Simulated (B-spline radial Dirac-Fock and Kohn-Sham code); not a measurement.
Model: multi-electron Dirac-Fock with separately optimised hole states, Breit and Lamb-shift corrections added in first order. Program: a radial atomic solver. Free neutral atoms.

Problem. Order these X-ray lines by photon energy, lowest first.
A. Er Lγ5
B. Cm Lℓ
C. Lu Lα1
D. Pt Lβ15
E. Eu Lγ5
F. At Lη

Solution. E (7245.3 eV), C (7655.1 eV), A (8806.7 eV), D (11229.3 eV), F (12457.2 eV), B (12624.3 eV).

Values without a named source are computed, but for edge energies of neutral atoms, which are taken from tables.
